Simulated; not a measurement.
Computed with an electronic-structure code on PBE0-D4/def2-TZVP structures; ΔE is electronic, products minus reactants. CCSD(T)/CBS is the MP2 limit (def2-TZVPP, def2-QZVPP) plus CCSD(T) − MP2 in def2-TZVPP, frozen cores. For Ge outer-core shells are correlated without core-valence functions, which leaves a few kJ/mol of doubt a bond. Scalar relativity is left out up to krypton. One conformer a species, not always the lowest.

Consider the formal exchange of groups at a Ge–C bond: `CC#[C][GeH2][NH2]` + `BCOC` → `B[CH2][GeH2][NH2]` + `CC#COC`.

| species | MP2/CBS(def2) energy (Eh) |
| --- | --- |
| `CC#[C][GeH2][NH2]` | -2249.06966 |
| `BCOC` | -180.16644 |
| `B[CH2][GeH2][NH2]` | -2198.40400 |
| `CC#COC` | -230.82466 |

Q: Work out ΔE.

A: ΔE = (-2198.40400) + (-230.82466) − (-2249.06966) − (-180.16644) = 0.00744 Eh = +0.20 eV. CCSD(T)/CBS gives +0.23 eV.

Largest T1 diagnostic among the species: 0.012.

From PBE to PBE0 (25 % exact exchange), in def2-TZVPP and without D4, ΔE moves by +0.03 eV. In def2-TZVPP, CCSD(T) changes the Hartree–Fock value by −0.16 eV (the triples alone add −0.02 eV) and MP2 changes it by −0.19 eV.

Wall times of runs on species here (11 to 12 atoms): PBE0-D4/def2-TZVPP single point (4 runs), 2 to 3.2 s each on 2 to 4 threads; PBE0-D4/def2-TZVP vibrational analysis, 2.5 min on 2 threads. They ran on various Arm Neoverse and Intel Xeon processors. The hosts were shared, and the program was a development build.
